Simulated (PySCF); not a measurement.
Molecule: SMILES [PH2][GeH3], GeH5P.

Cartesian coordinates in Å; atom numbers follow the order of the lines, from 1:
```xyz
7

P     1.280   -0.124    0.869
Ge   -0.773    0.174   -0.092
H     1.942    0.540   -0.156
H     1.467   -1.362    0.267
H    -1.806   -0.679    0.578
H    -1.239    1.589    0.068
H    -0.867   -0.133   -1.560
```

Frames of a GFN2-xTB Langevin trajectory at 200 K; GIAO PBE0/pcSseg-1 shieldings in PySCF, gas phase, non-relativistic; equivalent atoms averaged within each frame.

Shifts are taken against calculated references (same method and geometry level): ³¹P (σ = 318.38 ppm) vs H3PO4; GeMe4 for ⁷³Ge (σ = 1330.96 ppm); ¹H (σ = 31.72 ppm) vs TMS. The references are static minima.

Question: How do the shifts (ppm) fluctuate along the trajectory?

Answer: 
| time (fs) | P1 | Ge2 | H5/H6/H7 | H3/H4 |
| --- | --- | --- | --- | --- |
| optimised geometry | -320.3 | -269 | 3.70 | 1.22 |
| 250 | -329.0 | -284 | 3.69 | 1.21 |
| 425 | -327.9 | -261 | 3.74 | 1.12 |
| 625 | -336.5 | -261 | 3.68 | 0.97 |
| 800 | -326.8 | -265 | 3.96 | 1.13 |
| 1000 | -313.4 | -281 | 4.11 | 1.91 |
| mean of frames | -326.7 | -270 | 3.84 | 1.27 |
| standard deviation | 8.4 | 11 | 0.19 | 0.37 |

5 frames give an uncertainty of the mean of about the standard deviation over 2.2 at best, since frames this close in time may not be independent; classical motion lacks zero-point vibration, and the reference would need the same averaging.

Timing: 6 timed runs behind this (PBE0/pcSseg-1 NMR shielding; inputs of 7 atoms) needed 3 to 8.5 s of wall time each (median 3 s), on one thread of Arm Neoverse V1 (where recorded). Some hosts were shared with other jobs, which can slow a run.
